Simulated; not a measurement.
`[NH2][AlH][SiH3]` + `C=N` → `C=[N][AlH][NH2]` + SiH₄  (cleavage of the Al–Si bond)

Isolated molecules relaxed with PBE0-D4/def2-TZVP; ΔE leaves out vibrations. CBS: MP2 limit from def2 TZ/QZ plus the TZ coupled-cluster correction, frozen cores. This one scheme is used for every species. Functionals use def2-TZVPP. B3LYP here is the variant with VWN-RPA as its local correlation; programs differ in this. HSE06 is defined as in plane-wave codes. One conformer a species, not always the lowest.

CCSD(T)/CBS gives -60.0 kJ/mol.

Another level gave -59.1 kJ/mol. Which?
A. BHLYP/def2-TZVPP
B. CCSD(T)/def2-TZVPP
C. B3LYP/def2-TZVPP
D. HSE06-D4/def2-TZVPP

B. CCSD(T)/def2-TZVPP -59.1, HSE06-D4 -49.7, B3LYP -66.8, BHLYP -72.5 kJ/mol.

What do rigid-rotor, harmonic-oscillator terms from PBE0-D4/def2-TZVP frequencies (298.15 K, 1 bar) make of the CCSD(T)/CBS value? (Best estimate.)

Computed: ΔZPE = -9.9 kJ/mol, ΔH = -69.3 kJ/mol, ΔS = -23 J/(mol·K), ΔG = -62.6 kJ/mol.

Largest T1 diagnostic among the species: 0.013.

From BLYP to BHLYP (50 % exact exchange), in def2-TZVPP and without D4, ΔE moves by −8.1 kJ/mol. Leaving LDA and LC-ωPBE aside and taking each functional with its dispersion term where it has one, the values, not all of them listed here, spread over 25.3 kJ/mol, from BHLYP-D4 to PBE-D4. LDA lies −6.4 kJ/mol from PBE without D4. In def2-TZVPP, CCSD(T) changes the Hartree–Fock value by +17.9 kJ/mol (the triples alone add +2.0 kJ/mol) and MP2 changes it by +6.0 kJ/mol.

CCSD(T)/CBS has its own doubt, a few kJ/mol and more with outer-core shells, so smaller differences from it don't rank the levels.

Wall-clock times of runs on species here (5 to 9 atoms): PBE0-D4/def2-TZVPP single point (4 runs), 0.45 to 2.9 s each; BHLYP-D4/def2-TZVPP single point (4 runs), 0.5 to 3 s each; CCSD(T)/def2-TZVPP single point (4 runs), 1 to 65 s each; PBE0-D4/def2-TZVP vibrational analysis (4 runs), 9 s to 2 min each. They ran on 2 threads of AMD EPYC 7B13 or Arm Neoverse V1 (where recorded). Some hosts were shared, so the times are rough. The program was a development build.
